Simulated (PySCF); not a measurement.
A mixed set of molecules.

All values: PBE0/pcSseg-1 (PySCF) at GFN2-xTB geometries, gas phase, one conformer each.

Task: Rank by the highest IAO charge on any atom, highest value first.
A. `CO[Si@](C)(O)S`
B. `CCN(C)[SiH2]P`
C. `[SiH3]O[SiH](O[SiH3])O[SiH3]`
D. `CCN(C)P[SiH3]`
E. `C#CC1=PC(Cl)=PC=C1`

Result: C (+1.479 e), A (+1.373 e), B (+0.712 e), E (+0.447 e), D (+0.337 e).

Task: Rank by dipole moment, lowest first.
A. `[SiH3:1][O:2][SiH:3]([O:4][SiH3:5])[O:6][SiH3:7]` with Si1–O2–Si3–O4 -67°, O2–Si3–O4–Si5 53°, O2–Si3–O6–Si7 -67°
B. `[CH3:1][CH2:2][N:3]([CH3:4])[PH:5][SiH3:6]` with C1–C2–N3–C4 176°, C2–N3–P5–Si6 -86°
C. `[CH3:1][O:2][Si@:3]([CH3:4])([OH:5])[SH:6]` with C1–O2–Si3–C4 -72°, O2–Si3–O5–H -38°, O2–Si3–S6–H 169°
D. `[CH3:1][CH2:2][N:3]([CH3:4])[SiH2:5][PH2:6]` with C1–C2–N3–C4 -71°, C2–N3–Si5–P6 23°, N3–Si5–P6–H 167° and 74°
E. `C#CC1=PC(Cl)=PC=C1`

Result: C (1.02 D), D (1.21 D), B (1.47 D), A (1.78 D), E (2.78 D).

Task: Rank by HOMO–LUMO gap, lowest first.
A. `CCN(C)P[SiH3]`
B. `[SiH3]O[SiH](O[SiH3])O[SiH3]`
C. `CCN(C)[SiH2]P`
D. `C#Cc1ccpc(Cl)p1`
E. `CO[Si@](C)(O)S`

Result: D (4.46 eV), A (5.87 eV), C (6.88 eV), E (7.91 eV), B (8.39 eV).

All values together:

```csv
SMILES,formula,μ (D),HOMO (eV),LUMO (eV),lowest IAO charge (e),highest IAO charge (e),lowest Hirshfeld charge (e),highest Hirshfeld charge (e)
CO[Si@](C)(O)S,C2H8O2SSi,1.02,-7.26,0.65,-0.789 (O),+1.373 (Si),-0.309 (O),+0.462 (Si)
C#Cc1ccpc(Cl)p1,C6H3ClP2,2.78,-7.23,-2.77,-0.476 (C),+0.447 (P),-0.103 (C),+0.125 (P)
CCN(C)[SiH2]P,C3H12NPSi,1.21,-6.35,0.53,-0.509 (N),+0.712 (Si),-0.177 (N),+0.307 (Si)
[SiH3]O[SiH](O[SiH3])O[SiH3],H10O3Si4,1.78,-8.69,-0.30,-0.886 (O),+1.479 (Si),-0.305 (O),+0.517 (Si)
CCN(C)P[SiH3],C3H12NPSi,1.47,-6.12,-0.25,-0.429 (N),+0.337 (Si),-0.130 (N),+0.226 (Si)
```

Conformers: `[CH3:1][O:2][Si@:3]([CH3:4])([OH:5])[SH:6]` with C1–O2–Si3–C4 -72°, O2–Si3–O5–H -38°, O2–Si3–S6–H 169°; `[CH3:1][CH2:2][N:3]([CH3:4])[SiH2:5][PH2:6]` with C1–C2–N3–C4 -71°, C2–N3–Si5–P6 23°, N3–Si5–P6–H 167° and 74°; `[SiH3:1][O:2][SiH:3]([O:4][SiH3:5])[O:6][SiH3:7]` with Si1–O2–Si3–O4 -67°, O2–Si3–O4–Si5 53°, O2–Si3–O6–Si7 -67°; `[CH3:1][CH2:2][N:3]([CH3:4])[PH:5][SiH3:6]` with C1–C2–N3–C4 176°, C2–N3–P5–Si6 -86°.

Cost: 5 timed runs behind this (PBE0/pcSseg-1 NMR shielding; inputs of 12 to 18 atoms) took 23 to 32 s of wall time each (median 31 s), on one thread of various Arm Neoverse processors (where recorded). Some hosts were shared with other jobs.
